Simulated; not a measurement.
Input (CCSD(T)/cc-pVTZ):

Input:
```yaml
crystal:
  periodic: [false, false, false]
  atoms:
    - {symbol: C, position_ang: [3.74306501, -0.01823666, 0.06935374]}
    - {symbol: C, position_ang: [2.38821145, -0.71716320, 0.00502753]}
    - {symbol: C, position_ang: [1.21189019, 0.25537609, 0.03509284]}
    - {symbol: C, position_ang: [-0.14843019, -0.43377566, -0.02565932]}
    - {symbol: C, position_ang: [-1.32158030, 0.54186008, 0.00207876]}
    - {symbol: C, position_ang: [-2.67192091, -0.16191639, -0.07477716]}
    - {symbol: O, position_ang: [-3.77155407, 0.63950871, -0.02081190]}
    - {symbol: H, position_ang: [3.87277495, 0.66522224, -0.77326176]}
    - {symbol: H, position_ang: [3.83943929, 0.56782640, 0.98651228]}
    - {symbol: H, position_ang: [4.56506867, -0.73585284, 0.04521044]}
    - {symbol: H, position_ang: [2.33080037, -1.32264541, -0.90545306]}
    - {symbol: H, position_ang: [2.29705196, -1.41763593, 0.84164758]}
    - {symbol: H, position_ang: [1.29989893, 0.95545021, -0.80310198]}
    - {symbol: H, position_ang: [1.26852006, 0.86377935, 0.94450829]}
    - {symbol: H, position_ang: [-0.23548767, -1.13328474, 0.81389477]}
    - {symbol: H, position_ang: [-0.20193427, -1.04430603, -0.93440076]}
    - {symbol: H, position_ang: [-1.29354279, 1.14324230, 0.91488396]}
    - {symbol: H, position_ang: [-1.24726329, 1.24028420, -0.83655495]}
    - {symbol: H, position_ang: [-2.78787561, -0.87587842, 0.76830545]}
    - {symbol: H, position_ang: [-2.74242954, -0.81913650, -0.96239355]}
basis:
  gaussian:
    orbitals: cc-pVTZ
magnetization: {spin_polarized: true, initial_magnetization: 1}
correlation: {method: ccsd_t, electrons: outside_noble_gas}
```

Output:

```
Functional definition: HF
integrals: 9.76 GiB planned
2210 factors; integrals over basis functions are off by at most 1.1e-3 eV
2.75 GiB of device memory are held for the factors and their scratch space
mean field: 2.82 GiB planned
mean field evaluation 1: about -8419.8538 eV, gradient 3.3e1 eV
mean field evaluation 2: about -8419.8526 eV, gradient 3.3e1 eV
mean field evaluation 4: about -8427.0780 eV, gradient 5.5e0 eV
mean field evaluation 8: about -8427.6253 eV, gradient 1.1e-1 eV
mean field evaluation 16: about -8427.6263 eV, gradient 1.7e-6 eV
mean field evaluation 32: about -8427.6254 eV, gradient 2.6e-2 eV
mean field evaluation 64: about -8427.6230 eV, gradient 9.2e-1 eV
mean field evaluation 96: about -8427.4879 eV, gradient 4.3e-2 eV
mean field -8427.62625234 eV, -309.7095523234 hartree, gradient 1.7e-6 eV, S^2 0.759765; 5 other end points of the search recorded, 0 dependent functions left out
determinant -8427.62625234 eV, -309.7095523234 hartree, with singles and doubles -8463.93795840 eV, -311.0439829080 hartree
determinant -8427.48521647 eV, -309.7043693505 hartree, with singles and doubles -8463.77029929 eV, -311.0378215494 hartree
determinant -8427.62625234 eV, -309.7095523234 hartree, with singles and doubles -8463.48029030 eV, -311.0271639155 hartree
determinant -8427.48521647 eV, -309.7043693505 hartree, with singles and doubles -8463.31087028 eV, -311.0209378448 hartree
7 core orbitals not correlated
reference -8427.62625234 eV, -309.7095523234 hartree; 22, 21 occupied and 363, 364 virtual orbitals, 2210 factors
second order -33.70067616 eV of doubles, -0.00000000 eV of singles
coupled cluster: 41.28 GiB planned
cycle   1  -35.85403898 eV  change   -1.0e-6 eV  update   3.6e-6
perturbative correction -1.37651954 eV, -0.0505861602 hartree
Total energy: -8464.85681087 eV, -311.0777501135 hartree
```

It need not be the lowest isomer of its formula.
